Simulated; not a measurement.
Program: an electronic-structure code.

Input:

```yaml
accuracy: low
crystal:
  lattice:
    - [-3.65, -6.321985, 0.0]
    - [5.475, -3.160993, 0.0]
    - [0.0, 0.0, 11.4683]
  atoms:
    - { symbol: "Y", position: [0.76848231, 0.42248029, -0.052832] }
    - { symbol: "Y", position: [0.51711491, 0.29085862, 0.25031468] }
    - { symbol: "Y", position: [0.76233511, 0.5310045, 0.50306741] }
    - { symbol: "Y", position: [0.49142629, 0.330144, 0.73098534] }
    - { symbol: "Y", position: [0.47588629, 0.02099595, -0.03149972] }
    - { symbol: "Y", position: [0.22839352, 0.85292281, 0.26538507] }
    - { symbol: "Y", position: [0.46223238, 0.06352189, 0.48580251] }
    - { symbol: "Y", position: [0.24261942, 0.79912658, 0.72862709] }
    - { symbol: "Y", position: [0.21696519, 0.42874821, -0.0548528] }
    - { symbol: "Y", position: [-0.0106733, 0.38190997, 0.21040192] }
    - { symbol: "Y", position: [0.26260632, 0.53666896, 0.47699354] }
    - { symbol: "Y", position: [-0.00443422, 0.34931328, 0.71537381] }
    - { symbol: "Y", position: [-0.01921101, -0.09507483, 0.02905583] }
    - { symbol: "Y", position: [0.75541406, 0.85696014, 0.27472892] }
    - { symbol: "Y", position: [-0.02478338, 0.02969972, 0.48415605] }
    - { symbol: "Y", position: [0.79273, 0.8683117, 0.75760523] }
    - { symbol: "Y", position: [0.52639861, 0.65109471, 0.07318821] }
basis:
  ecutwfc: 420.0
kpoints:
  mp_grid: { grid: [2, 2, 1] }
hamiltonian:
  xc: lda
scf:
  occupations: { method: fermi_dirac, width: 0.1 }
  lower_state_search: "off"
  max_iter: 64
md:
  timestep: 3
  n_steps: 25
  ensemble: nve
  temperature: 1260.0
  initial_velocities: maxwell_boltzmann
  seed: 157167
  friction: 0.01
```

Run as:

```bash
$ dft run input.yaml --threads 2 --pin off --max-ram 5120MiB --backend cpu --events-out ev --progress --plain --runs-dir out
```

Task: What does the program answer?

Result: The program refused the input.

```
Error: invalid value for `md.friction`: only applies to ensemble: nvt_langevin or npt_langevin — drop it or switch ensemble
```

A run of the LDA dynamics calculation behind this (17 atoms in its input) lasted 0.03 s of wall time on 2 threads of Intel Xeon Platinum 8175M (Skylake/Cascade Lake). The host was shared, so the time is rough. The program was a development build.
